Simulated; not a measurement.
Reactions of `[CH3][SnH2][CH2][SiH3]`.

Computed with an electronic-structure code on PBE0-D4/def2-TZVP structures; ΔE is electronic, products minus reactants. CCSD(T)/CBS is the MP2 limit (def2-TZVPP, def2-QZVPP) plus CCSD(T) − MP2 in def2-TZVPP, frozen cores. This one scheme is used for every species. DFT in def2-TZVPP. def2 core potentials past Kr. For Se, Sn, Te, Zr outer-core shells are correlated without core-valence functions, which leaves a few kJ/mol of doubt a bond. Scalar relativity is left out up to krypton. One conformer a species, not always the lowest.

| reaction | PBE-D4 (eV) | ωB97M-V (eV) | B2PLYP (eV) |
| --- | --- | --- | --- |
| `[CH3][SnH2][CH2][SiH3]` + `[NH2][Zr]([Cl])([Cl])[Cl]` → `[NH2][SnH2][CH2][SiH3]` + `[CH3][Zr]([Cl])([Cl])[Cl]` | 1.03 | 1.03 | 1.06 |
| `[CH3][SnH2][CH2][SiH3]` + `C#CN` → `C#CN[SiH3]` + `[CH3][SnH2][CH3]` | -0.39 | -0.45 | -0.52 |
| `[CH3][SnH2][CH2][SiH3]` + `C#C[SiH2][AlH2]` → `C#[C][SnH2][CH3]` + `[AlH2][SiH2]C[SiH3]` | -0.09 | -0.10 | 0.01 |
| `[CH3][SnH2][CH2][SiH3]` + `[OH][Al]([F])[SH]` → `[SiH3][CH2][SnH2][SH]` + `[CH3][Al]([OH])[F]` | 0.15 | 0.17 | 0.20 |
| `[CH3][SnH2][CH2][SiH3]` + `C=C=C(N)F` → `C=C=C(F)N[SiH3]` + `[CH3][SnH2][CH3]` | -0.39 | -0.46 | -0.50 |
| `[CH3][SnH2][CH2][SiH3]` + `CC[TeH]` → `CC[Te][SiH3]` + `[CH3][SnH2][CH3]` | -0.60 | -0.53 | -0.57 |
| `[CH3][SnH2][CH2][SiH3]` + H₂Se → `[SiH3]C[SeH]` + `[CH3][SnH3]` | 0.37 | 0.39 | 0.38 |
| `[CH3][SnH2][CH2][SiH3]` + `OCF` → `FCO[SiH3]` + `[CH3][SnH2][CH3]` | -0.66 | -0.78 | -0.85 |
| `[CH3][SnH2][CH2][SiH3]` + `CC(=N)[SeH]` → `[CH3][SnH2][SeH]` + `CC(=N)C[SiH3]` | -0.86 | -0.97 | -0.92 |

Question: Give the CCSD(T)/CBS values in the same order. (An estimate is asked.)

Answer: The calculation gave: 1.03, -0.45, -0.03, 0.22, -0.45, -0.56, 0.47, -0.76, -0.93 eV.

Largest T1 diagnostic: 0.015, for `[NH2][Zr]([Cl])([Cl])[Cl]`.

Wall times of runs on species here (3 to 14 atoms): PBE-D4/def2-TZVPP single point (25 runs), 0.6 to 13 s each on 2 to 4 threads, plus one NVIDIA H100 GPU for one of the runs; PBE0-D4/def2-TZVP vibrational analysis (19 runs), 4.5 s to 5.7 min each on 2 to 4 threads. They ran on various AMD EPYC, Arm Neoverse and Intel Xeon processors (where recorded). Some hosts and some GPUs were shared, so the times are rough. The program was a development build.
